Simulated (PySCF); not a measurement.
# Finite-field polarisability of Pt⁺ (platinum, charge +1)

[Xe] 4f14 5d9, 2D determinant. Computed with PySCF 2.14 in def2-TZVPPD with the def2 core potential (60 electrons) (6s5p3d2f1g, 59 functions), with scalar relativity through the core potential. Frozen: 5s2 5p6. Energy changes in a uniform field (μhartree):

```tsv
axis	F (au)	HF	MP2	CCSD	CCSD(T)
x	0.0041	-99.102	-99.439	-100.676	-101.729
x	0.0082	-396.675	-397.957	-402.932	-407.140
z	0.004	-100.483	-99.808	-99.710	-100.290
z	0.008	-402.288	-399.514	-399.139	-401.453
```

By symmetry the remaining axis equals x.

**Question.** Derive α along x at CCSD(T) from the two fields.

**Answer.** With ΔE = −αF²/2 − γF⁴/24, α = −(16 ΔE(F) − ΔE(2F))/(6F²) = 12.10 bohr³.

**Question.** And the mean polarisability at each level?

**Answer.** The components xx, yy, zz at CCSD(T) are 12.10, 12.10, 12.53, the third axis being equal by symmetry to one of the two computed. Means: HF 12.04, MP2 12.04, CCSD 12.14, CCSD(T) 12.25 bohr³.

Spin-orbit coupling, absent here, splits the open shell strongly.
